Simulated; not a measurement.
A set of 12 reactions (group exchange), with CCSD(T)/CBS values in kJ/mol:

```
                                                               reaction      ΔE
   `CCO[Si](C)(C)C` + `[F][AlH][F]` → `C[Si](C)(C)[Al]([F])[F]` + `CCO`   105.8
                      `C[SiH](I)C=N` + SiH₄ → `C[SiH]([SiH3])I` + `C=N`    -6.4
                     `C[B]([GaH2])BF` + CH₃OH → `C[B]([GaH2])CO` + `BF`   -38.0
                       `CCOC(C)F` + `[GaH3]` → `C[CH](F)[GaH2]` + `CCO`    12.5
               `Cl[SiH2][CH2][GeH3]` + CH₄ → `C[SiH2][CH2][GeH3]` + HCl   107.7
              `C[SiH](Cl)[SiH2]F` + `C#N` → `N#C[SiH](Cl)[SiH2]F` + CH₄   -30.6
   `[NH2][Sn]([OH])([F])[SH]` + CH₄ → `[CH3][Sn]([NH2])([OH])[F]` + H₂S    70.3
  `[GaH2][GaH][GeH3]` + `C=C(O)F` → `[F][GaH][GaH2]` + `C=[C](O)[GeH3]`   -93.7
`S[CH2][Al]([SH])[Cl]` + `N=C(O)Br` → `[SH][Al]([Cl])[Br]` + `N=C(O)CS`  -210.5
                  `C[SiH](Cl)[SiH2]F` + BH₃ → `B[SiH2][SiH](C)Cl` + H–F   131.5
                                  `CCC(N)O` + `CCC` → `CCCC(O)CC` + NH₃   -13.5
       `C[CH](F)[GaH2]` + `[SiH3][SnH3]` → `[GaH2][SiH2][SnH3]` + `CCF`   -65.6
```

Program: an electronic-structure code. Geometries: PBE0-D4/def2-TZVP. ΔE: electronic, gas phase. CCSD(T)/CBS adds triple-zeta CCSD(T) − MP2 to the extrapolated MP2 energy (def2 sets, frozen cores). This one scheme is used for every species. Functionals use def2-TZVPP. B3LYP here is the variant with VWN-RPA as its local correlation; programs differ in this. def2 core potentials past Kr. For Br, Ga, Ge, I, Sn outer-core shells are correlated without core-valence functions, which leaves a few kJ/mol of doubt a bond. Scalar relativity is left out up to krypton. Each species was taken in one conformer, which may not be the lowest. Close contacts that the SMILES don't draw, and that count in the energies: O···Ga 2.33 Å in `C[B]([GaH2])CO`; Al···S 2.54 Å in `S[CH2][Al]([SH])[Cl]`; Cl···B 2.25 Å in `B[SiH2][SiH](C)Cl`.

Problem. Give the mean, mean absolute and largest difference (level minus CCSD(T)/CBS, kJ/mol) for: PBE-D4, ωB97X-V, ωB97M-V, B2PLYP, B3LYP, HF/def2-TZVPP, MP2/def2-TZVPP, SCS-MP2/def2-TZVPP, CCSD/def2-TZVPP, HF/def2-QZVPP, MP2/def2-QZVPP, HF/CBS(def2), MP2/CBS(def2), CCSD/CBS(def2). (Best estimate.)

Solution. The calculation gave: 
| level | mean | mean absolute | largest |
| --- | --- | --- | --- |
| PBE-D4 | -0.8 | 12.7 | -35.3 |
| ωB97X-V | 3.3 | 3.6 | 12.5 |
| ωB97M-V | 3.6 | 4.2 | 9.7 |
| B2PLYP | 4.0 | 4.9 | 15.9 |
| B3LYP | 5.6 | 7.7 | 20.1 |
| HF/def2-TZVPP | 10.9 | 17.3 | 76.4 |
| MP2/def2-TZVPP | 0.4 | 3.8 | 7.8 |
| SCS-MP2/def2-TZVPP | 2.6 | 5.8 | 17.0 |
| CCSD/def2-TZVPP | 1.6 | 3.4 | 11.3 |
| HF/def2-QZVPP | 11.2 | 17.6 | 79.4 |
| MP2/def2-QZVPP | 0.3 | 3.8 | -10.2 |
| HF/CBS(def2) | 11.3 | 17.7 | 79.8 |
| MP2/CBS(def2) | -0.1 | 3.8 | -10.1 |
| CCSD/CBS(def2) | 1.1 | 2.4 | 11.7 |

The largest T1 diagnostic in the set is 0.014, for `[F][GaH][GaH2]` (customary mark 0.02).

CCSD(T)/CBS is a level of theory with its own doubt, and the functionals carry their triple-zeta basis error, so these figures describe this set and don't rank the functionals.

Wall times of runs on species here (2 to 21 atoms): PBE-D4/def2-TZVPP single point (43 runs), 0.2 to 6 s each on 2 to 4 threads, plus one NVIDIA H100 GPU for 5 of the runs; wB97X-V/def2-TZVPP single point (43 runs), 0.4 to 15 s each on 2 to 4 threads, plus one NVIDIA H100 GPU for 5 of the runs; wB97M-V/def2-TZVPP single point (43 runs), 0.55 to 24 s each on 2 to 4 threads, plus one NVIDIA H100 GPU for 5 of the runs; CCSD(T)/def2-QZVPP single point (13 runs), 0.75 to 87 s each on 2 threads, plus one NVIDIA H100 GPU for one of the runs; MP2/def2-QZVPP single point (30 runs), 3.7 to 53 s each on 2 to 4 threads, plus one NVIDIA H100 GPU for 5 of the runs; PBE0-D4/def2-TZVP vibrational analysis (37 runs), 1.2 s to 5.6 min each on 2 to 4 threads, plus one NVIDIA H100 GPU for 2 of the runs. They ran on various AMD EPYC, Arm Neoverse and Intel Xeon processors (where recorded). Some hosts and some GPUs were shared, so the times are rough. The program was a development build.
